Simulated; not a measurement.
Cost and result for the atomization energy of C₂H₅BOS (`C=CSBO`) (10 atoms, 9 bonds).

Z-matrix (Å, degrees):
```
C
C 1 1.327
H 1 1.084 2 118.9
H 1 1.080 2 122.9 3 -180.0
S 2 1.758 1 130.3 3 -180.0
H 2 1.086 1 120.0 3 -0.0
B 5 1.795 2 110.4 1 -0.1
O 7 1.355 5 124.6 2 0.0
H 7 1.199 5 113.4 2 -180.0
H 8 0.960 7 112.4 5 -180.0
```

Total charge 0; spin multiplicity 1. The geometry is a stationary point of PBE0-D4/def2-TZVP. It is one conformer, not always the lowest. Program: an electronic-structure code. All runs use 4 threads of an Arm Neoverse V1 on a shared host. Times are those of one run each, without the atoms' runs, and a repeat can differ threefold. Electronic energies, without spin–orbit coupling; frozen cores. CCSD(T)/CBS adds CCSD(T) − MP2 in def2-TZVPP to the MP2 limit, and its time is that of the two runs behind it. T1 = 0.014. B3LYP takes the VWN-RPA correlation (the form of Gaussian; ORCA's B3LYP/G).

CCSD(T)/CBS is a level of theory with its own doubt, some kJ/mol a heavy atom from the limit and from the frozen cores, so smaller differences don't rank the functionals.

| level | functions | wall time | atomization (kJ/mol) | difference from CCSD(T)/CBS | per bond |
| --- | --- | --- | --- | --- | --- |
| PBE-D4/def2-TZVPP (with forces) | 236 | 2.4 s | 4140.4 | 124.0 | 13.8 |
| PBE0-D4/def2-TZVPP | 236 | 2.6 s | 4053.2 | 36.8 | 4.1 |
| B3LYP-D4/def2-TZVPP (with forces) | 236 | 4.1 s | 4029.9 | 13.5 | 1.5 |
| r2SCAN-D4/def2-TZVPP (with forces) | 236 | 4.7 s | 4055.0 | 38.6 | 4.3 |
| B2PLYP/def2-TZVPP | 236 | 5 s | 3989.6 | -26.8 | -3.0 |
| ωB97X-V/def2-TZVPP | 236 | 7 s | 4026.3 | 9.9 | 1.1 |
| ωB97M-V/def2-TZVPP (with forces) | 236 | 10 s | 4044.4 | 28.0 | 3.1 |
| MP2/def2-QZVPP | 448 | 20 s | 4066.9 | 50.5 | 5.6 |
| CCSD(T)/def2-TZVPP | 236 | 110 s | 3913.8 | -102.6 | -11.4 |
| CCSD(T)/CBS(def2) | – | 2.2 min | 4016.4 | 0.0 | 0.0 |

From PBE to PBE0 (25 % exact exchange), in def2-TZVPP and without D4, the atomization energy moves by −83.9 kJ/mol: exact exchange takes away binding that semilocal exchange gives to molecules. The D4 term adds +33.6 kJ/mol with B3LYP and +17.5 kJ/mol with PBE0; it sums over pairs of atoms, weighted by their polarisabilities, and B3LYP, whose exchange is more repulsive, gets the larger term. In def2-TZVPP, CCSD(T) changes the Hartree–Fock value by +965.1 kJ/mol (the triples alone add +69.9 kJ/mol) and MP2 changes it by +1058.0 kJ/mol; breaking electron pairs costs correlation energy, which Hartree–Fock lacks.
